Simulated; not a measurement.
`CC(C)[O][Zr]([Cl])([Cl])[O]C(C)C` and `CC(C)[O][Ti]([Cl])([Cl])[O]C(C)C` differ in one element.

PBE0-D4/def2-TZVP geometries, multiplicity 1. Each molecule was computed in one conformer, which needn't be the lowest.

Elements past krypton have def2 core potentials. Scalar relativity is left out up to krypton.

```
                                          property  `CC(C)[O][Zr]([Cl])([Cl])[O]C(C)C`
                HOMO energy (PBE0/def2-TZVPP) / eV                               -8.43
size of the dipole moment (ωB97M-V/def2-TZVPP) / D                                4.50
                 HOMO energy (PBE/def2-TZVPP) / eV                               -6.96
    size of the dipole moment (PBE/def2-TZVPP) / D                                4.55
               HOMO energy (B3LYP/def2-TZVPP) / eV                               -8.18
             LUMO energy (ωB97M-V/def2-TZVPP) / eV                                1.06
```

Task: Give the same properties after the change, and the shifts. (Estimate.)

Result: the program gave:
```csv
property,`CC(C)[O][Ti]([Cl])([Cl])[O]C(C)C`,shift
HOMO energy (PBE0/def2-TZVPP) / eV,-8.41,0.02
size of the dipole moment (ωB97M-V/def2-TZVPP) / D,4.50,0.00
HOMO energy (PBE/def2-TZVPP) / eV,-6.98,-0.02
size of the dipole moment (PBE/def2-TZVPP) / D,4.54,-0.01
HOMO energy (B3LYP/def2-TZVPP) / eV,-8.14,0.04
LUMO energy (ωB97M-V/def2-TZVPP) / eV,0.05,-1.01
```

Dipoles are sizes alone; their direction can turn.

B3LYP here is the variant with VWN-RPA as its local correlation; programs differ in this.

Positive LUMOs are unbound, so they and the gaps depend on the basis.

Wall-clock times of runs on species here (25 atoms): PBE0-D4/def2-TZVPP single point (2 runs), 2 to 8 s each; B97M-V/def2-TZVPP single point (2 runs), 2.9 to 8.5 s each; wB97M-V/def2-TZVPP single point (2 runs), 4.4 to 9 s each; PBE0-D4/def2-TZVP relaxation (2 runs), 37 to 83 s each. They ran on one NVIDIA H100 GPU, with 11 threads of AMD EPYC 7R13. The hosts were shared, so the times are rough. The program was a development build.
